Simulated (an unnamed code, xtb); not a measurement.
One start, two levels: Ga(Me)2Cl (intended: SMILES [CH3][Ga]([CH3])[Cl]), torsions set: C2-Ga1-C6-H7 = 180 deg, C6-Ga1-C2-H3 = 180 deg.

```xyz
10

Ga     0.2508     0.4905    -0.1800
C      1.5369    -0.9673     0.4562
H      2.5658    -0.6042     0.3838
H      1.4471    -1.8848    -0.1254
H      1.3390    -1.1920     1.5075
C     -1.7905     0.4633    -0.2999
H     -2.1493     1.4210    -0.6869
H     -2.2143     0.3305     0.6994
H     -2.1545    -0.3351    -0.9476
Cl     1.1690     2.2783    -0.8071
```
Charge 0, spin multiplicity 1.

With GFN2-xTB (xtb) the first stationary point (probably a shallow saddle point (40i cm⁻¹, 29i cm⁻¹; another run reaches a lower structure with the same bonds); C2v, probably held by the symmetry of the start) lies 0.11 kcal/mol below the start; after following the imaginary mode down by a further 0.07 kcal/mol, the intended bonds are there; point group C1.

Task: What does B3LYP (VWN5)/def2-TZVP, restricted in the unnamed code give from the same start?

Result: The same connectivity: the first stationary point (saddle of order 2, 45i, 41i cm⁻¹; Cs, probably held by the symmetry of the start) lies 2.88 kcal/mol below the start; after following the imaginary mode down by a further 0.14 kcal/mol, the intended bonds are there; point group C1, close to C2.
Bonds (Å): Ga1–C2 1.972, Ga1–C6 1.972, Ga1–Cl10 2.195, C2–H3 1.090, C2–H4 1.093, C2–H5 1.090, C6–H7 1.090, C6–H8 1.093, C6–H9 1.090; angles (°): C2–Ga1–C6 132.2, C2–Ga1–Cl10 114.0, C6–Ga1–Cl10 113.8, Ga1–C2–H3 110.1, Ga1–C2–H4 109.1, Ga1–C2–H5 111.7, H3–C2–H4 107.8, H3–C2–H5 109.6, H4–C2–H5 108.4, Ga1–C6–H7 110.0, Ga1–C6–H8 109.1, Ga1–C6–H9 111.8, H7–C6–H8 107.7, H7–C6–H9 109.6 (the first ones only).  Bonds are judged by distance (1.2 times the sum of covalent radii, 1.32 for bridging hydrogen, 1.5 where pieces are held stiffly; atoms across a flat four-ring of two O, N, S or halogen bridges, and doubly bridged s-block atoms, are not joined).
